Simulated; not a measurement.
Consider the ligand exchange at a B–N bond: `C=NB(C)[SiH3]` + H–F → `CB(F)[SiH3]` + `C=N`.

Program: an electronic-structure code. Geometries: PBE0-D4/def2-TZVP. ΔE: electronic, gas phase. CCSD(T)/CBS is the MP2 limit (def2-TZVPP, def2-QZVPP) plus CCSD(T) − MP2 in def2-TZVPP, frozen cores. This one scheme is used for every species. DFT in def2-TZVPP. B3LYP here is the variant with VWN-RPA as its local correlation; programs differ in this. One conformer a species, not always the lowest.

`C=NB(C)[SiH3]`:

```xyz
13

C     0.723    2.281   -0.526
N     0.469    1.096   -0.250
B     0.157   -0.186    0.045
C     1.265   -1.280    0.301
Si   -1.823   -0.612    0.136
H     0.838    3.037    0.256
H     0.840    2.613   -1.561
H     1.148   -1.712    1.300
H     2.282   -0.893    0.210
H     1.148   -2.111   -0.403
H    -2.185   -1.152    1.479
H    -2.181   -1.661   -0.862
H    -2.680    0.579   -0.125
```

H–F:

```xyz
2

F     0.418   -0.191   -0.001
H    -0.418    0.191    0.001
```

`CB(F)[SiH3]`:

Cartesian coordinates in Å:
```
C -1.399 0.665 0.402
B -0.177 0.424 -0.533
F -0.124 1.062 -1.700
Si 1.389 -0.824 -0.112
H -1.056 1.024 1.379
H -2.127 1.371 -0.003
H -1.901 -0.287 0.610
H 1.472 -1.908 -1.131
H 1.248 -1.456 1.229
H 2.675 -0.072 -0.141
```

`C=N`:

Cartesian coordinates in Å:
```
C 0.325 -0.194 -0.094
N -0.316 0.660 0.576
H -0.104 -0.824 -0.881
H 1.389 -0.331 0.109
H -1.295 0.689 0.289
```

```json
{"level": "PBE-D4", "ΔE (kJ/mol)": "-2.0", "difference from CCSD(T)/CBS": "16.3"}
{"level": "r2SCAN-D4", "ΔE (kJ/mol)": "-12.7", "difference from CCSD(T)/CBS": "5.6"}
{"level": "PBE0-D4", "ΔE (kJ/mol)": "-9.4", "difference from CCSD(T)/CBS": "8.9"}
{"level": "B3LYP-D4", "ΔE (kJ/mol)": "-14.5", "difference from CCSD(T)/CBS": "3.8"}
{"level": "ωB97X-V", "ΔE (kJ/mol)": "-30.3", "difference from CCSD(T)/CBS": "-12.0"}
{"level": "ωB97M-V", "ΔE (kJ/mol)": "-25.7", "difference from CCSD(T)/CBS": "-7.4"}
{"level": "B2PLYP", "ΔE (kJ/mol)": "-22.6", "difference from CCSD(T)/CBS": "-4.3"}
{"level": "PBE", "ΔE (kJ/mol)": "-7.7", "difference from CCSD(T)/CBS": "10.6"}
{"level": "r2SCAN", "ΔE (kJ/mol)": "-14.6", "difference from CCSD(T)/CBS": "3.7"}
{"level": "PBE0", "ΔE (kJ/mol)": "-14.5", "difference from CCSD(T)/CBS": "3.8"}
{"level": "B3LYP", "ΔE (kJ/mol)": "-23.4", "difference from CCSD(T)/CBS": "-5.1"}
{"level": "HF/def2-TZVPP", "ΔE (kJ/mol)": "-57.2", "difference from CCSD(T)/CBS": "-38.9"}
{"level": "MP2/def2-TZVPP", "ΔE (kJ/mol)": "-13.7", "difference from CCSD(T)/CBS": "4.6"}
{"level": "SCS-MP2/def2-TZVPP", "ΔE (kJ/mol)": "-24.3", "difference from CCSD(T)/CBS": "-6.0"}
{"level": "CCSD/def2-TZVPP", "ΔE (kJ/mol)": "-28.8", "difference from CCSD(T)/CBS": "-10.5"}
{"level": "CCSD(T)/def2-TZVPP", "ΔE (kJ/mol)": "-23.1", "difference from CCSD(T)/CBS": "-4.8"}
{"level": "HF/def2-QZVPP", "ΔE (kJ/mol)": "-57.0", "difference from CCSD(T)/CBS": "-38.7"}
{"level": "MP2/def2-QZVPP", "ΔE (kJ/mol)": "-10.9", "difference from CCSD(T)/CBS": "7.4"}
{"level": "SCS-MP2/def2-QZVPP", "ΔE (kJ/mol)": "-21.7", "difference from CCSD(T)/CBS": "-3.4"}
{"level": "HF/CBS(def2)", "ΔE (kJ/mol)": "-57.0", "difference from CCSD(T)/CBS": "-38.7"}
{"level": "MP2/CBS(def2)", "ΔE (kJ/mol)": "-8.9", "difference from CCSD(T)/CBS": "9.4"}
{"level": "CCSD/CBS(def2)", "ΔE (kJ/mol)": "-24.0", "difference from CCSD(T)/CBS": "-5.7"}
{"level": "CCSD(T)/CBS", "ΔE (kJ/mol)": "-18.3", "difference from CCSD(T)/CBS": "0"}
```

Largest T1 diagnostic among the species: 0.015.

From PBE to PBE0 (25 % exact exchange), in def2-TZVPP and without D4, ΔE moves by −6.8 kJ/mol. In def2-TZVPP, CCSD(T) changes the Hartree–Fock value by +34.1 kJ/mol (the triples alone add +5.7 kJ/mol) and MP2 changes it by +43.4 kJ/mol.

CCSD(T)/CBS has its own doubt, a few kJ/mol and more with outer-core shells, so smaller differences from it don't rank the levels.

Wall times of runs on species here (2 to 13 atoms): PBE0-D4/def2-TZVPP single point (4 runs), 0.15 to 4 s each on 2 to 4 threads; B97M-V/def2-TZVPP single point (3 runs), 0.45 to 12 s each on 2 threads; r2SCAN-D4/def2-TZVPP single point (4 runs), 0.5 to 6.5 s each on 2 to 4 threads; PBE0-D4/def2-TZVP vibrational analysis (3 runs), 1.2 s to 2.4 min each on 2 threads; PBE0-D4/def2-TZVP relaxation (4 runs), 0.76 to 80 s each on 2 to 4 threads; CCSD(T)/def2-TZVPP single point (4 runs), 0.25 s to 2.4 min each on 2 to 4 threads. The processor was Intel Xeon Platinum 8175M (where recorded). Some hosts were shared, and the program was a development build.
